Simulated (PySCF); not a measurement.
A species of formula C5H3O3 (doublet) has this rotational fingerprint, computed with PySCF 2.14.0, PBE0-D3(BJ)/def2-SVP geometry optimisation, gas phase:

* Rotational constants: A = 5419, B = 1683, C = 1284 MHz
* Dipole components: |μa| = 0.84 D, |μb| = 2.77 D, |μc| = 0.00 D
* Inertial defect: -0.01 u·Å²
* κ: -0.81

Task: Which structure is it? (One computed conformer of each.)
A. `[O:1]=[C:2]([OH:3])[c:4]1[cH:5][c:6][o:7][cH:8]1` (doublet state) with O1–C2–O3–H 0°, O1–C2–C4–C5 180°
B. `[O]C(=O)C1=CC=CO1` [radical]
C. `[O:1]=[C:2]([OH:3])[c:4]1[cH:5][cH:6][c:7][o:8]1` (doublet state) with O1–C2–O3–H 0°, O1–C2–C4–C5 179°
D. `[O:1]=[C:2]([OH:3])[c:4]1[c:5][cH:6][o:7][cH:8]1` (doublet state) with O1–C2–O3–H 0°, O1–C2–C4–C5 180°

Result: C. It is O=C(O)c1cc[c]o1, an asymmetric top, point group Cs. The candidates at the same level (rigid rotor, commonest isotopes):

```tsv
SMILES	A (MHz)	B (MHz)	C (MHz)	μa (D)	μb (D)	μc (D)	Δ (u·Å²)	point group	rotor
O=C(O)c1c[c]oc1	5402	1612	1241	0.26	1.16	0.00	0.00	Cs	asymmetric top
O=C(O)c1[c]coc1	5677	1542	1213	0.86	0.88	0.00	0.00	Cs	asymmetric top
[O]C(=O)c1ccco1	5677	1628	1265	4.57	0.67	0.00	0.00	Cs	asymmetric top
O=C(O)c1cc[c]o1	5419	1683	1284	0.84	2.77	0.00	-0.01	Cs	asymmetric top
```

`[O]C(=O)c1ccco1` has A 5 % too high; `O=C(O)c1[c]coc1` has B 8 % too low; `O=C(O)c1c[c]oc1` has B 4 % too low. In the right answer the mirror of this Cs structure is the ab plane, so μc vanishes by symmetry. No structure here is proved a minimum.

Timing: 4 timed runs behind this (PBE0-D3(BJ)/def2-SVP geometry optimisation; inputs of 11 atoms) took 51 s to 10 min of wall time each, on one thread (processor not recorded).
